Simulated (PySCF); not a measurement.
Steps of a relaxation of At(CH3)2Cl

At(CH3)2Cl (singlet; a saddle point, relaxed within its symmetry). PySCF 2.14.0, RKS BP86, At def2-SVP with ECP60, C def2-SVP, H def2-SVP, Cl def2-SVP; non-relativistic Hamiltonian with scalar-relativistic core potentials where named; density fitting; no spin-orbit coupling. Origin of the start: template. Columns: position (Å) and force (eV/Å). Energies are counted from the last step; some of the 23 steps are shown. Forces carry noise of the integration grid, about 0.01 to 0.03 eV/Å.

Run from Python with OMP_NUM_THREADS=2. Where DIIS fails, smearing, a level shift and second-order steps follow.
It took 74 s on 2 threads of Arm Neoverse V2, on a shared host, from the converged density of the start.

```xyz
10
step 0  E = 3.211 eV
At    0.0832    0.1441    0.1872     1.38    2.40    1.72
C     2.1363    0.1440   -0.5604     2.51    1.36    0.04
H     2.1261    0.1440   -1.6503    -0.32   -0.07   -0.52
H     2.6535    1.0340   -0.2019     0.69    0.36    0.08
H     2.6534   -0.7460   -0.2019     0.08   -0.53    0.37
C    -0.9434    1.9221   -0.5604    -0.09    2.86    0.04
H    -0.9382    1.9133   -1.6503     0.10   -0.31   -0.52
H    -1.9727    1.9250   -0.2019    -0.49   -0.20    0.37
H    -0.4312    2.8150   -0.2019    -0.04    0.78    0.08
Cl   -1.0267   -1.7782   -0.6210    -3.82   -6.65   -1.66
```

```xyz
10
step 7  E = 0.092 eV
At   -0.1192   -0.2065   -0.3945    -0.01   -0.02   -0.15
C     2.2508    0.2544   -0.6070     0.06    0.13   -0.10
H     2.4844    0.2816   -1.6926    -0.13    0.02    0.18
H     2.5037    1.2110   -0.1003    -0.18   -0.18   -0.04
H     2.7434   -0.6084   -0.1150    -0.12    0.06    0.00
C    -0.9050    2.0765   -0.6070     0.08    0.12   -0.10
H    -0.9982    2.2924   -1.6926     0.08   -0.11    0.18
H    -1.8985    2.0717   -0.1150     0.11   -0.08    0.00
H    -0.2030    2.7737   -0.1003    -0.06   -0.24   -0.05
Cl   -1.5181   -2.6293   -0.2386     0.18    0.31    0.08
```

```xyz
10
step 15  E = 0.003 eV
At   -0.1636   -0.2833   -0.3871     0.00    0.00    0.00
C     2.1206    0.3302   -0.6378     0.05    0.01   -0.07
H     2.2765    0.6007   -1.6991    -0.01    0.00    0.07
H     2.3153    1.1676    0.0562     0.00   -0.03   -0.01
H     2.6888   -0.5766   -0.3579    -0.02    0.01    0.00
C    -0.7743    2.0016   -0.6378    -0.02    0.05   -0.07
H    -0.6180    2.2719   -1.6991     0.01   -0.01    0.07
H    -1.8437    2.0403   -0.3579     0.03   -0.02    0.00
H    -0.1464    2.5889    0.0562    -0.01   -0.02   -0.01
Cl   -1.5151   -2.6242    0.0014    -0.03    0.02    0.03
```

Where does the relaxation end?

It converges at step 22 in Cs, nearly C2v:
```xyz
10
step 22  E = 0
At   -0.1577   -0.2732   -0.3566
C     2.1252    0.3270   -0.6502
H     2.2358    0.7166   -1.6772
H     2.3740    1.0712    0.1259
H     2.6774   -0.6192   -0.5065
C    -0.7794    2.0039   -0.6502
H    -0.4973    2.2946   -1.6771
H    -1.8749    2.0091   -0.5065
H    -0.2592    2.5916    0.1259
Cl   -1.5037   -2.6044    0.1095
```

How did the contacts change?


| contact | start (Å) | end (Å) |
| --- | --- | --- |
| At1–C2 (CH3) | 2.185 | 2.379 |
| At1–C6 (CH3) | 2.185 | 2.379 |
| At1–Cl10 (Cl) | 2.362 | 2.732 |
